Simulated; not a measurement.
Isolated molecules relaxed with PBE0-D4/def2-TZVP; ΔE leaves out vibrations. CCSD(T)/CBS is the MP2 limit (def2-TZVPP, def2-QZVPP) plus CCSD(T) − MP2 in def2-TZVPP, frozen cores. DFT in def2-TZVPP. B3LYP here is the variant with VWN-RPA as its local correlation; programs differ in this. HSE06 is defined as in plane-wave codes. For Ge outer-core shells are correlated without core-valence functions, which leaves a few kJ/mol of doubt a bond. Scalar relativity is left out up to krypton. Each species was taken in one conformer, which may not be the lowest.

`F[Si](Cl)(Cl)[O][GeH3]` + `[CH3][Ge]([OH])([F])[Cl]` → `[OH][Ge]([F])([Cl])[GeH3]` + `CO[Si](F)(Cl)Cl`  (redistribution)

```json
{"level": "LDA (SPW92)", "ΔE (kcal/mol)": "21.6", "difference from CCSD(T)/CBS": "-6.2"}
{"level": "PBE-D4", "ΔE (kcal/mol)": "22.1", "difference from CCSD(T)/CBS": "-5.7"}
{"level": "revPBE-D4", "ΔE (kcal/mol)": "22.5", "difference from CCSD(T)/CBS": "-5.3"}
{"level": "BLYP-D4", "ΔE (kcal/mol)": "22.9", "difference from CCSD(T)/CBS": "-4.9"}
{"level": "B97M-V", "ΔE (kcal/mol)": "27.5", "difference from CCSD(T)/CBS": "-0.3"}
{"level": "PBE0-D4", "ΔE (kcal/mol)": "24.2", "difference from CCSD(T)/CBS": "-3.6"}
{"level": "B3LYP-D4", "ΔE (kcal/mol)": "24.5", "difference from CCSD(T)/CBS": "-3.3"}
{"level": "r2SCANh-D4", "ΔE (kcal/mol)": "26.3", "difference from CCSD(T)/CBS": "-1.5"}
{"level": "r2SCAN0-D4", "ΔE (kcal/mol)": "26.8", "difference from CCSD(T)/CBS": "-1.0"}
{"level": "HSE06-D4", "ΔE (kcal/mol)": "24.2", "difference from CCSD(T)/CBS": "-3.6"}
{"level": "CAM-B3LYP-D4", "ΔE (kcal/mol)": "25.9", "difference from CCSD(T)/CBS": "-1.9"}
{"level": "ωB97X-V", "ΔE (kcal/mol)": "26.4", "difference from CCSD(T)/CBS": "-1.4"}
{"level": "ωB97M-V", "ΔE (kcal/mol)": "26.4", "difference from CCSD(T)/CBS": "-1.4"}
{"level": "B2PLYP", "ΔE (kcal/mol)": "26.6", "difference from CCSD(T)/CBS": "-1.2"}
{"level": "PBE-QIDH", "ΔE (kcal/mol)": "27.7", "difference from CCSD(T)/CBS": "-0.1"}
{"level": "PBE", "ΔE (kcal/mol)": "21.8", "difference from CCSD(T)/CBS": "-6.0"}
{"level": "revPBE", "ΔE (kcal/mol)": "21.8", "difference from CCSD(T)/CBS": "-6.0"}
{"level": "BLYP", "ΔE (kcal/mol)": "22.2", "difference from CCSD(T)/CBS": "-5.6"}
{"level": "r2SCAN", "ΔE (kcal/mol)": "25.8", "difference from CCSD(T)/CBS": "-2.0"}
{"level": "PBE0", "ΔE (kcal/mol)": "24.0", "difference from CCSD(T)/CBS": "-3.8"}
{"level": "B3LYP", "ΔE (kcal/mol)": "24.0", "difference from CCSD(T)/CBS": "-3.8"}
{"level": "r2SCANh", "ΔE (kcal/mol)": "26.2", "difference from CCSD(T)/CBS": "-1.6"}
{"level": "r2SCAN0", "ΔE (kcal/mol)": "26.7", "difference from CCSD(T)/CBS": "-1.1"}
{"level": "HSE06", "ΔE (kcal/mol)": "23.9", "difference from CCSD(T)/CBS": "-3.9"}
{"level": "BHLYP", "ΔE (kcal/mol)": "26.5", "difference from CCSD(T)/CBS": "-1.3"}
{"level": "CAM-B3LYP", "ΔE (kcal/mol)": "25.6", "difference from CCSD(T)/CBS": "-2.2"}
{"level": "LC-ωPBE", "ΔE (kcal/mol)": "26.4", "difference from CCSD(T)/CBS": "-1.4"}
{"level": "RPA@PBE/def2-TZVPP", "ΔE (kcal/mol)": "27.1", "difference from CCSD(T)/CBS": "-0.7"}
{"level": "HF/def2-SVP", "ΔE (kcal/mol)": "27.2", "difference from CCSD(T)/CBS": "-0.6"}
{"level": "MP2/def2-SVP", "ΔE (kcal/mol)": "28.1", "difference from CCSD(T)/CBS": "0.3"}
{"level": "CCSD/def2-SVP", "ΔE (kcal/mol)": "25.9", "difference from CCSD(T)/CBS": "-1.9"}
{"level": "HF/def2-TZVPP", "ΔE (kcal/mol)": "29.8", "difference from CCSD(T)/CBS": "2.0"}
{"level": "MP2/def2-TZVPP", "ΔE (kcal/mol)": "30.2", "difference from CCSD(T)/CBS": "2.4"}
{"level": "SCS-MP2/def2-TZVPP", "ΔE (kcal/mol)": "29.8", "difference from CCSD(T)/CBS": "2.0"}
{"level": "CCSD/def2-TZVPP", "ΔE (kcal/mol)": "28.5", "difference from CCSD(T)/CBS": "0.7"}
{"level": "CCSD(T)/def2-TZVPP", "ΔE (kcal/mol)": "28.3", "difference from CCSD(T)/CBS": "0.5"}
{"level": "MP2/def2-QZVPP", "ΔE (kcal/mol)": "30.0", "difference from CCSD(T)/CBS": "2.2"}
{"level": "SCS-MP2/def2-QZVPP", "ΔE (kcal/mol)": "29.8", "difference from CCSD(T)/CBS": "2.0"}
{"level": "HF/CBS(def2)", "ΔE (kcal/mol)": "30.0", "difference from CCSD(T)/CBS": "2.2"}
{"level": "CCSD/CBS(def2)", "ΔE (kcal/mol)": "28.0", "difference from CCSD(T)/CBS": "0.2"}
{"level": "CCSD(T)/CBS", "ΔE (kcal/mol)": "27.8", "difference from CCSD(T)/CBS": "0"}
```

Largest T1 diagnostic among the species: 0.012.

From BLYP to BHLYP (50 % exact exchange), in def2-TZVPP and without D4, ΔE moves by +4.3 kcal/mol. Leaving LDA and LC-ωPBE aside and taking each functional with its dispersion term where it has one, the values spread over 5.6 kcal/mol, from PBE-D4 to PBE-QIDH. At CCSD(T), def2-SVP lies −2.3 kcal/mol from the extrapolated value and def2-TZVPP +0.5 kcal/mol.

CCSD(T)/CBS has its own doubt, a few kJ/mol and more with outer-core shells, so smaller differences from it don't rank the levels.

Wall-clock times of runs on species here (9 atoms): HSE06-D4/def2-TZVPP single point, 2.5 s on 4 threads; LC-wPBE/def2-TZVPP single point (3 runs), 3.2 to 11 s each on 2 to 3 threads, plus one NVIDIA H100 GPU for one of the runs; CAM-B3LYP-D4/def2-TZVPP single point (4 runs), 2.5 to 16 s each on 2 to 4 threads, plus one NVIDIA H100 GPU for one of the runs; CCSD(T)/def2-TZVPP single point (4 runs), 6.5 to 55 s each on 2 to 4 threads, plus one NVIDIA H100 GPU for 3 of the runs; wB97M-V/def2-TZVPP single point (4 runs), 5.5 to 29 s each on 2 to 4 threads, plus one NVIDIA H100 GPU for one of the runs; PBE0-D4/def2-TZVP vibrational analysis (4 runs), 34 s to 1.7 min each on 2 to 4 threads, plus one NVIDIA H100 GPU for 3 of the runs. The processor was AMD EPYC 7R13 (where recorded). Some hosts and some GPUs were shared with other jobs. The program was a development build.
